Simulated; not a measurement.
The radon ion Rn12+, 74 electrons, occupied as [Xe] 4f14 5d6. Method: Dirac Kohn-Sham, exchange-only PBE, spin-unpolarised, spherical densities, finite nucleus; open shells fill j = l - 1/2 first; Fermi nuclear charge, rms radius 5.6915 fm; computed with a radial shooting solver on a logarithmic mesh with Libxc functionals.

Radial electron density D(r) = 4 pi r^2 rho(r):

| r (bohr) | D(r) (e/bohr) |
|---|---|
| 0.001005 | 16.22 |
| 0.001151 | 19.57 |
| 0.001319 | 23.52 |
| 0.001511 | 28.15 |
| 0.001731 | 33.51 |
| 0.001983 | 39.67 |
| 0.002272 | 46.66 |
| 0.002603 | 54.48 |
| 0.002982 | 63.09 |
| 0.003417 | 72.36 |
| 0.003914 | 82.11 |
| 0.004485 | 92.04 |
| 0.005179 | 102.3 |
| 0.005934 | 111.3 |
| 0.006798 | 118.9 |
| 0.007788 | 124.7 |
| 0.008923 | 128.1 |
| 0.01022 | 129.0 |
| 0.01171 | 127.2 |
| 0.01342 | 123.5 |
| 0.01537 | 119.0 |
| 0.01761 | 115.1 |
| 0.02018 | 113.7 |
| 0.02312 | 116.4 |
| 0.02649 | 123.7 |
| 0.03035 | 135.0 |
| 0.03477 | 147.9 |
| 0.03983 | 158.7 |
| 0.04563 | 163.5 |
| 0.05228 | 160.3 |
| 0.0599 | 150.3 |
| 0.06862 | 138.2 |
| 0.07862 | 130.8 |
| 0.09007 | 132.5 |
| 0.1032 | 142.5 |
| 0.1182 | 153.4 |
| 0.1355 | 155.0 |
| 0.1552 | 142.1 |
| 0.1778 | 119.4 |
| 0.2037 | 98.86 |
| 0.2334 | 91.46 |
| 0.2674 | 97.48 |
| 0.3063 | 106.3 |
| 0.3509 | 105.5 |
| 0.4053 | 89.69 |
| 0.4643 | 67.36 |
| 0.532 | 47.76 |
| 0.6095 | 35.98 |
| 0.6983 | 30.47 |
| 0.8 | 26.66 |
| 0.9166 | 21.48 |
| 1.05 | 14.94 |
| 1.203 | 8.722 |
| 1.378 | 4.208 |
| 1.579 | 1.654 |
| 1.809 | 0.5176 |
| 2.073 | 0.1242 |
| 2.375 | 0.02187 |
| 2.721 | 0.002698 |
| 3.117 | 0.0002211 |

D(r) has 4 maxima, at r = 0.00998, 0.0464, 0.129, 0.327 bohr, and minima at 0.0199, 0.0825, 0.233 bohr, inside which lie 2.04, 11.03, 30.22 electrons.

Timing: the calculation behind this took 0.14 s of wall time on one thread (processor not recorded).
